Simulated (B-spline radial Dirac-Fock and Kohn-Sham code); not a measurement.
**Magnetic form factor of the 4f shell of Po³³⁺**

System: the Po³³⁺ ion, [Kr] 4d10 4f5.

Input of the calculation (task.json; shells as n, l, electrons):

```json
{"items": [{
  "Z": 84,
  "q": 33,
  "cfg": [[1, 0, 2], [2, 0, 2], [2, 1, 6], [3, 0, 2], [3, 1, 6], [3, 2, 10], [4, 0, 2], [4, 1, 6], [4, 2, 10], [4, 3, 5]],
  "A": 209,
  "rrms": 5.5628,
  "do": ["scatter"],
  "s": [0.0, 0.05, 0.1, 0.15, 0.2, 0.25, 0.3, 0.35, 0.4, 0.45, 0.5, 0.6, 0.7, 0.8, 0.9, 1.0, 1.1, 1.2, 1.4, 1.6, 1.8, 2.0, 2.5, 3.0, 3.5, 4.0, 5.0, 6.0],
  "pz": [0, 0.1, 0.2, 0.3, 0.4, 0.5, 0.6, 0.8, 1.0, 1.2, 1.4, 1.6, 1.8, 2.0, 2.5, 3.0, 4.0, 5.0, 7.0, 10.0, 15.0, 20.0, 30.0, 40.0, 60.0, 100.0],
  "hv_scatter": [1000, 2000, 10000, 17479.3, 20000, 100000, 500000, 1000000]
}]}
```

Run with: `python xray_run.py task.json out`

The computed values come from a radial finite-basis atomic code: configuration-average Dirac-Fock orbitals. ⟨j_K⟩ is the integral of the 4f radial density with the spherical Bessel function j_K(4πsr), s = sin θ/λ.

Hund's rules give S = 5/2, L = 5, J = 5/2 for 4f5, so g = 0.286, and the dipole approximation is F = ⟨j0⟩ + C₂⟨j2⟩ with C₂ = (2 − g)/g = 6.000.

| s (Å⁻¹) | ⟨j0⟩ | ⟨j2⟩ | ⟨j4⟩ | ⟨j6⟩ | F (dipole) |
| --- | --- | --- | --- | --- | --- |
| 0 | 1.0000 | 0.0000 | 0.0000 | 0.0000 | 1.0000 |
| 0.05 | 0.9972 | 0.0011 | 0.0000 | 0.0000 | 1.0039 |
| 0.1 | 0.9890 | 0.0044 | 0.0000 | 0.0000 | 1.0153 |
| 0.15 | 0.9754 | 0.0098 | 0.0000 | 0.0000 | 1.0341 |
| 0.2 | 0.9567 | 0.0172 | 0.0001 | 0.0000 | 1.0597 |
| 0.25 | 0.9331 | 0.0264 | 0.0003 | 0.0000 | 1.0913 |
| 0.3 | 0.9051 | 0.0372 | 0.0006 | 0.0000 | 1.1282 |
| 0.35 | 0.8730 | 0.0494 | 0.0010 | 0.0000 | 1.1693 |
| 0.4 | 0.8373 | 0.0627 | 0.0017 | 0.0000 | 1.2135 |
| 0.45 | 0.7986 | 0.0768 | 0.0027 | 0.0001 | 1.2596 |
| 0.5 | 0.7573 | 0.0915 | 0.0040 | 0.0001 | 1.3066 |
| 0.6 | 0.6694 | 0.1215 | 0.0076 | 0.0003 | 1.3983 |
| 0.7 | 0.5778 | 0.1503 | 0.0129 | 0.0007 | 1.4797 |
| 0.8 | 0.4865 | 0.1762 | 0.0198 | 0.0014 | 1.5437 |
| 0.9 | 0.3989 | 0.1977 | 0.0284 | 0.0025 | 1.5849 |
| 1 | 0.3176 | 0.2138 | 0.0382 | 0.0042 | 1.6005 |
| 1.1 | 0.2445 | 0.2242 | 0.0489 | 0.0065 | 1.5897 |
| 1.2 | 0.1806 | 0.2289 | 0.0601 | 0.0095 | 1.5538 |
| 1.4 | 0.0814 | 0.2229 | 0.0817 | 0.0174 | 1.4186 |
| 1.6 | 0.0172 | 0.2016 | 0.0994 | 0.0274 | 1.2265 |

Radial moments of the shell: ⟨r²⟩ = 0.1501, ⟨r⁴⟩ = 0.03658, ⟨r⁶⟩ = 0.01322 in powers of bohr.
